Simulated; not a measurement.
Input (CCSD(T)/cc-pwCVTZ): A basis named .json is the Basis Set Exchange file of that set.

Input:
```yaml
crystal:
  periodic: [false, false, false]
  atoms:
    - {symbol: B, position_ang: [0.03154051, 0.00000000, -0.86289106]}
    - {symbol: N, position_ang: [-0.04724772, 0.00000000, 0.41798935]}
    - {symbol: H, position_ang: [0.17303150, 0.00000000, 1.38852984]}
basis:
  gaussian:
    orbitals: cc-pwCVTZ.json
total_charge: -1
magnetization: {spin_polarized: false}
correlation: {method: ccsd_t, electrons: outside_noble_gas}
```

End of the output:

```
reference -2168.52881353 eV, -79.6919640158 hartree; 5, 5 occupied and 93, 93 virtual orbitals, 596 factors
second order -8.47535554 eV of doubles, -0.00000000 eV of singles
coupled cluster: 0.25 GiB planned
cycle   1  -8.40936626 eV  change    6.6e-2 eV  update   8.2e-2
cycle   2  -8.67159436 eV  change   -2.6e-1 eV  update   2.6e-2
cycle   3  -8.73646336 eV  change   -6.5e-2 eV  update   1.4e-2
cycle   4  -8.72725970 eV  change    9.2e-3 eV  update   3.6e-3
cycle   5  -8.72857469 eV  change   -1.3e-3 eV  update   1.8e-3
cycle   6  -8.72847515 eV  change    1.0e-4 eV  update   6.3e-4
cycle   7  -8.72814776 eV  change    3.3e-4 eV  update   1.8e-4
cycle   8  -8.72821090 eV  change   -6.3e-5 eV  update   6.4e-5
cycle   9  -8.72819788 eV  change    1.3e-5 eV  update   1.7e-5
cycle  10  -8.72818838 eV  change    9.5e-6 eV  update   7.2e-6
perturbative correction -0.44732923 eV, -0.0164390458 hartree
Total energy: -2177.70433114 eV, -80.0291580685 hartree
```
